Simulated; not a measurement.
Q: The mean radii <r> (bohr) of the occupied orbitals of an atom or ion are listed with their occupations. All-electron calculation, Dirac Kohn-Sham, BLYP, spin-unpolarised, spherical densities, finite nucleus; Fermi nuclear charge, rms radius of each element as measured or else 0.836 A^(1/3) + 0.57 fm. Program: a radial shooting solver on a logarithmic mesh with Libxc functionals.

| orbital | occ. | <r> |
|---|---|---|
| 1s1/2 | 2 | 0.01143 |
| 2s1/2 | 2 | 0.04685 |
| 2p1/2 | 2 | 0.03716 |
| 2p3/2 | 4 | 0.04885 |
| 3s1/2 | 2 | 0.1195 |
| 3p1/2 | 2 | 0.1109 |
| 3p3/2 | 4 | 0.1297 |
| 3d3/2 | 2.4 | 0.1103 |
| 3d5/2 | 3.6 | 0.1157 |
| 5f5/2 | 0.428571 | 0.3804 |
| 5f7/2 | 0.571429 | 0.3841 |

Name the element and its charge. Open shells, if any, are shared by 2j + 1.

A: Z = 103, lawrencium, charge +78: Lr78+ in [Ar] 3d6 5f1. The 1s radius gives Z: for a bare nucleus <r> = (2 gamma + 1)/(2Z) with gamma = sqrt(1 - (Z/c)^2), 0.01126 bohr for Z = 103, and screening makes it slightly larger (0.01143 here). The occupations add up to 25, and the charge is Z minus that.

Timing: the run behind this took 0.11 s of wall time on one thread (processor not recorded).
